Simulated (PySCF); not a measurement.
Ce(CH3)3 at several levels of theory

Computed with PySCF 2.14.0 (density fitting, no spin-orbit coupling) at the geometry relaxed with PBE0:

```xyz
13
Ce(CH3)3 (singlet in the valence; each metal's 4f electrons, 1 of them, lie in its core potential, out of spins and levels)
Ce    0.0000    0.0000   -0.8876
C     2.2892    0.0007    0.0407
H     3.0802    0.2552   -0.6936
H     2.3750    0.7452    0.8568
H     2.5671   -0.9789    0.4766
C    -1.1452    1.9822    0.0407
H    -1.7611    2.5399   -0.6936
H    -1.8329    1.6842    0.8568
H    -0.4358    2.7126    0.4766
C    -1.1440   -1.9828    0.0407
H    -1.3191   -2.7951   -0.6936
H    -0.5421   -2.4294    0.8568
H    -2.1313   -1.7337    0.4766
```

```tsv
level	basis	state	HOMO (eV)	gap (eV)	charge on Ce1 (e)	population of f-type functions on Ce1 (polarisation alone where 4f lies in the core)	dipole about the centre of mass (D)	largest force component (eV/Å)
PBE0	Ce lcecp-1-SVP with ECP47, C def2-SVP, H def2-SVP	singlet	-6.08	4.51	1.15	0.04	4.69	0.01
revPBE	the same	singlet	-4.83	2.72	1.00	0.03	4.29	0.28
BLYP	the same	singlet	-4.71	2.52	0.93	0.03	4.22	0.56
```

In the lcecp rows the 4f levels are missing from HOMO and gap, and the state counts the valence alone.

Charges are Mulliken's, which hang on the basis. The relaxation used the grid (50, 194), these runs (75, 302) or, all-electron (x2c bases, spin-free X2C Hamiltonian), (99, 590).

Q: What does PBE0 with Ce lcecp-1-TZVP with ECP47, C def2-TZVP, H def2-TZVP give here?

A: state singlet, HOMO (eV) -6.16, gap (eV) 4.52, charge on Ce1 (e) 1.53, population of f-type functions on Ce1 (polarisation alone where 4f lies in the core) 0.05, dipole about the centre of mass (D) 4.91, largest force component (eV/Å) 0.29. Time: 39 s on 2 threads of Arm Neoverse V1, with other jobs on the host, from free ions and atoms.

In the first row's basis the gap widens with exact exchange: 2.5 to 2.7 eV for BLYP, revPBE (none); 4.5 eV for PBE0 (a fixed share).

An lcecp potential fixes the number of 4f electrons, so in runs with it no electron can move into or out of that shell.
